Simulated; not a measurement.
# Abstraction of Br: SiH2(CH3)Br + GeH2(CH3) → SiH2(CH3) + GeH2(CH3)Br

Gas-phase species: SiH2(CH3)Br, singlet; GeH2(CH3), doublet; SiH2(CH3), doublet; GeH2(CH3)Br, singlet. A radical takes Br: the energy is the difference in strength between the Si–Br bond broken and the Ge–Br bond made.

Shapes, held fixed at every level: PBE0-D4/def2-TZVP. Programs: an electronic-structure code. The zero-point and thermal change to 298 K, harmonic and unscaled (PBE0-D4/def2-TZVP), is -0.5 kJ/mol.

| level | kind | ΔH(298 K) (kJ/mol) | less CCSD(T)/def2-TZVPP | core time (sum over the molecules) |
| --- | --- | --- | --- | --- |
| HF/def2-SVP | Hartree–Fock | +29.5 | -3.4 | – |
| SPW92/def2-TZVPP | LDA | +34.3 | +1.4 | 10 s |
| r2SCAN-D4/def2-TZVPP | meta-GGA | +33.3 | +0.4 | 43 s |
| BHLYP-D4/def2-TZVPP | global hybrid | +35.9 | +3.0 | 24 s |
| r2SCAN0-D4/def2-TZVPP | global hybrid | +34.5 | +1.6 | 44 s |
| B2PLYP/def2-TZVPP | double hybrid | +35.4 | +2.5 | 37 s |
| CCSD(T)/def2-TZVPP | coupled cluster or CI | +32.9 | 0.0 | – |

The highest level, CCSD(T)/def2-TZVPP, gives ΔH(298 K) = +32.9 kJ/mol; the levels span +29.5 to +35.9. The column of differences is taken from that level and isn't an error. No measured value is set beside it here. Open shells run unrestricted. Relativity is left out for Br, Ge. Outer-core shells of Br, Ge are correlated, in sets that cover them unevenly. Core time is wall time times threads, on shared x86 and Arm servers, and rough.

Time and hardware: 32 timed runs behind this (inputs of 7 to 8 atoms) needed 0.55 to 85 s of wall time each (median 3.6 s), on 2 to 4 threads of Arm Neoverse V2 (where recorded). Among them: BHLYP-D4/def2-TZVPP single point (4 runs), 1.2 to 3.3 s each; PBE0-D4/def2-TZVP vibrational analysis (4 runs), 42 to 85 s each. The times give a sense of scale, and aren't a controlled comparison. Some hosts were shared with other jobs. The program was a development build.
